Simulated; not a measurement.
Two isomers of C2H6AlFO: A = `[CH3][Al]([F])[CH2]O`, B = `C[CH2][Al]([OH])[F]`.

Computed with an electronic-structure code on PBE0-D4/def2-TZVP structures; ΔE is electronic, products minus reactants. CCSD(T)/CBS is the MP2 limit (def2-TZVPP, def2-QZVPP) plus CCSD(T) − MP2 in def2-TZVPP, frozen cores. DFT in def2-TZVPP. B3LYP here is the variant with VWN-RPA as its local correlation; programs differ in this. Each species was taken in one conformer, which may not be the lowest.

Which is lower in electronic energy at CCSD(T)/CBS, and by how much? (An estimate is asked.)

Computed: B, by 209.0 kJ/mol.

Give E(B) − E(A) in kJ/mol with MP2/def2-TZVPP, ωB97M-V, PBE-D4, B3LYP, CCSD(T)/def2-TZVPP, CCSD/def2-TZVPP, HF/def2-TZVPP. (Best estimate.)

The calculation gave: MP2/def2-TZVPP -217.4, ωB97M-V -201.5, PBE-D4 -190.9, B3LYP -200.0, CCSD(T)/def2-TZVPP -208.3, CCSD/def2-TZVPP -209.7, HF/def2-TZVPP -211.9. None reverses the order clearly.

Largest T1 diagnostic: 0.011.

From PBE to PBE0 (25 % exact exchange), in def2-TZVPP and without D4, E(B) − E(A) moves by −7.0 kJ/mol.

Wall-clock times of runs on species here (11 atoms): PBE-D4/def2-TZVPP single point (2 runs), 1.9 to 2.1 s each; CCSD(T)/def2-TZVPP single point (2 runs), 1.9 to 2.2 min each. They ran on 4 threads of Arm Neoverse V1 or Arm Neoverse V2. The hosts were shared, so the times are rough. The program was a development build.
